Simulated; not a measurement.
A geometry optimisation was started from the structure below. SiH5, start shape: square pyramidal.

```xyz
6

Si     0.0000     0.0000    -0.0394
H      0.0000     0.0000     1.3640
H      1.3727     0.0000    -0.3311
H      0.0000     1.3727    -0.3311
H     -1.3727     0.0000    -0.3311
H      0.0000    -1.3727    -0.3311
```
Charge 0, spin multiplicity 2.

Calculation: PBE/def2-TZVP, unrestricted as run.

After 6 energy evaluations the energy has fallen by 0.97 eV and the intended bonds are there, in a shape that is distorted square pyramidal. The end point (C4v): first-order saddle, 365i cm⁻¹. The lowest imaginary mode moves mainly H4, H3, H6, H5. The symmetry of the start probably held the run here.
Displaced along the imaginary mode, the structure relaxes by a further 0.065 eV and now the bonds are those of the previous point, in a shape that is trigonal bipyramidal (now against before: H–Si 1.51/1.60 against 1.49/1.56 Å; sorted bond angles differing by up to 36°). The end point (D3h): minimum.

Final geometry:
Bonds (Å): Si1–H2 1.511, Si1–H3 1.596, Si1–H4 1.511, Si1–H5 1.596, Si1–H6 1.511; angles (°): H2–Si1–H3 90.0, H2–Si1–H4 120.0, H2–Si1–H5 90.0, H2–Si1–H6 120.0, H3–Si1–H4 90.0, H3–Si1–H5 180.0, H3–Si1–H6 90.0, H4–Si1–H5 90.0, H4–Si1–H6 120.0, H5–Si1–H6 90.0.

At the end point <S²> = 0.76. Bonds are judged by distance (1.2 times the sum of covalent radii, 1.32 for bridging hydrogen, 1.5 where pieces are held stiffly; atoms across a flat four-ring of two O, N, S or halogen bridges, and doubly bridged s-block atoms, are not joined).
